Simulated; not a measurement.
Results of a calculation; reference values are marked as such.
Question: Level of theory: scalar-relativistic Kohn-Sham, BLYP, spin-polarised, spherical densities, finite nucleus; open shells are filled with parallel spins first (spin-orbit coupling, left out, can overturn this in heavy ions); Fermi nuclear charge, rms radius of each element as measured or else 0.836 A^(1/3) + 0.57 fm (a radial shooting solver on a logarithmic mesh with Libxc functionals). Each species is in its NIST ground configuration. Rank Lr, Sc, Lu by Delta-SCF ionisation energy (eV), largest first.

Answer: Sc 6.512, Lu 5.247, Lr 3.848.

Time and hardware: 6 timed runs behind this needed 0.17 to 0.38 s of wall time each (median 0.3 s), on one thread (processor not recorded).
